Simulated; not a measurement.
Species: Fl V. Configuration: [Rn] 5f14 6d(3/2: 4, 5/2: 5) 7s1 (not the ground configuration).

Method: Dirac Kohn-Sham, PBE, spin-unpolarised, spherical densities, finite nucleus; Fermi nuclear charge, rms radius 6.1 fm (estimated from 0.836 A^(1/3) + 0.57 fm); computed with a radial shooting solver on a logarithmic mesh with Libxc functionals.

Energy parts (eV):
| part | energy |
|---|---|
| total | -1353554.16 |
| kinetic | 1973165.50 |
| electron-nucleus | -3781427.83 |
| Hartree | 474521.46 |
| exchange-correlation | -19813.30 |

Orbitals (lengths in bohr, moments of r in powers of bohr; <r^-3> diverges for s and p1/2):
orbital  occ.  eigenvalue (eV)  <r^-3>       <r>   <1/r>       <r^4>
1s1/2       2        -200963.4       -  0.009488   194.8   5.567e-08
2s1/2       2        -41227.46       -   0.03887   52.58   6.574e-06
2p1/2       2        -40276.30       -   0.02992   53.63   3.359e-06
2p3/2       4        -28262.98   79450   0.04369   29.37  0.00001081
3s1/2       2        -11123.64       -    0.1034   18.30   0.0002384
3p1/2       2        -10635.48       -   0.09524   18.45   0.0001901
3p3/2       4        -7722.346   21790    0.1198   12.00   0.0004403
3d3/2       4        -6935.804    3954    0.1020   11.90   0.0002636
3d5/2       6        -6449.961    2586    0.1085   10.98   0.0003246
4s1/2       2        -3236.274       -    0.2219   7.752    0.004468
4p1/2       2        -2992.089       -    0.2170   7.708    0.004261
4p3/2       4        -2157.396    6446    0.2615   5.523    0.008739
4d3/2       4        -1773.323    1148    0.2527   5.355    0.008215
4d5/2       6        -1641.271   722.6    0.2643   5.027    0.009727
4f5/2       6        -1137.957   197.8    0.2434   4.816    0.007840
4f7/2       8        -1098.882   178.4    0.2488   4.694    0.008478
5s1/2       2        -886.2468       -    0.4379   3.580     0.06394
5p1/2       2        -775.2919       -    0.4437   3.489     0.06901
5p3/2       4        -533.4046    1862    0.5301   2.643      0.1397
5d3/2       4        -370.6785   301.6    0.5582   2.442      0.1816
5d5/2       6        -336.8603   185.7    0.5835   2.307      0.2166
6s1/2       2        -203.2304       -    0.8852   1.607       1.059
6p1/2       2        -162.0296       -    0.9380   1.500       1.370
5f5/2       6        -143.8414   38.63    0.6660   1.950      0.4312
5f7/2       8        -136.4586   34.24    0.6816   1.899      0.4746
6p3/2       4        -109.0514   383.5     1.157   1.141       3.185
6d3/2       4         -60.4881   44.07     1.417  0.9131       7.835
6d5/2       5         -55.6849   25.99     1.500  0.8565       9.822
7s1/2       1         -52.5532       -     1.964  0.6650       25.66

The highest occupied level is 7s1/2 at -52.553 eV. The density falls to 0.001 e/bohr^3 at r = 3.37 bohr.

The run behind this took 0.16 s on one thread (processor not recorded).
